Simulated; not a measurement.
Q: Charge is removed step by step from the 7p3/2 level of Mc, starting from [Rn] 5f14 6d10 7s2 7p(1/2: 2, 3/2: 1). Method: Dirac Kohn-Sham, BLYP, spin-unpolarised, spherical densities, finite nucleus; Fermi nuclear charge, rms radius 6.1 fm (estimated from 0.836 A^(1/3) + 0.57 fm); computed with a radial shooting solver on a logarithmic mesh with Libxc functionals. At the starting occupation the eigenvalue is -2.543 eV. Estimate the energy to remove one whole electron from this level, the eigenvalue at the end, and how far E(n) bends from a straight line.

A: Delta-SCF 5.382 eV; final eigenvalue -8.422 eV; the deviation from the straight line is -0.737 eV at 0.5 electron removed, the largest on the grid computed. Slater's transition state (half an electron removed) gives 5.332 eV. Integrating minus the eigenvalue over the occupation (Janak's theorem) gives 5.382 eV. The mean slope of the eigenvalue, de/dn, is 5.88 eV per electron.

Time and hardware: 9 timed runs behind this needed 0.27 to 0.29 s of wall time each (median 0.28 s), on one thread (processor not recorded).
